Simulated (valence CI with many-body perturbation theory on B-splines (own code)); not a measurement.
# Cf92+: key properties

Computed by valence CI with perturbative core correlation (CI+MBPT): four valence electrons over a frozen Dirac-Fock core [He], a basis of 9 s, 9 p, 8 d, 6 f, 3 g, 1 h functions for each j, with the one-electron correlation potential Σ1, the two-electron term Σ2, the three-electron term Σ3, Breit, model QED; selected CI, second order for the rest, scaled by the run's own slope (own B-spline code, finite nucleus).

No measured spectrum was set against this ion. As an estimate, large intervals hold to a few tenths of a per cent, small ones and those within an open d or f shell to about a per cent.

Levels are named by their leading jj configuration (3d3/2^4 stands for four electrons in 3d with j = 3/2), which in mixed levels can hold well under half, so a name can repeat and another be missing.

Rates and lifetimes use the calculated energies. Strong lines usually hold to 10 to 20 %, long lifetimes can be off by a factor of two.

Problem. What is the ground level?

Solution. (2s^2 2p1/2^2) J=0, composition 67 % 2s²2p² ³P + 33 % 2s²2p² ¹S.

Problem. Name the longest-lived excited levels whose lifetime is computed, and their main decay.

Solution. (2s^2 2p1/2 2p3/2) J=2 at 44314 × 10³ cm⁻¹ lives 57.8 ps, mostly by E2 to (2s^2 2p1/2^2) J=0; (2s 2p1/2^2 2p3/2) J=2 at 48166 × 10³ cm⁻¹ lives 13.9 ps, mostly by E1 to (2s^2 2p1/2 2p3/2) J=1.

Problem. What is the ionisation energy?

Solution. 36468 eV; NIST lists 36500 ± 400 eV (theoretical).

Problem. What are the static dipole polarisabilities of the lowest levels?

Solution. (2s^2 2p1/2^2) J=0 1.22e-05 bohr³, of which the core gives 5.11e-08.

Problem. Among levels below 191360 × 10³ cm⁻¹, which E1 lines absorb most strongly from the ground level?

Solution. to (2s^2 2p1/2 3d3/2) J=1 at 0.05435 nm, f = 0.920; to (2s 2p1/2^2 2p3/2) J=1 at 0.2031 nm, f = 0.459; to (2s 2p1/2^2 3p1/2) J=1 at 0.05763 nm, f = 0.284.

Problem. How well does LS coupling describe the low levels?

Solution. Among the lowest 20 levels the leading LS term, summed over configurations, holds 69 % on average. For single configurations the figures are 69 % in LS and 100 % in jj coupling. Terms mix most in the J = 1 level at 49232 × 10³ cm⁻¹, where the leading one holds 32 %.

Problem. Where does the other parity begin?

Solution. At (2s 2p1/2^2 2p3/2) J=2, 48166 × 10³ cm⁻¹.

The calculation behind this took 14 s of wall time on one thread of Arm Neoverse V2. The host was shared, so the time is rough.
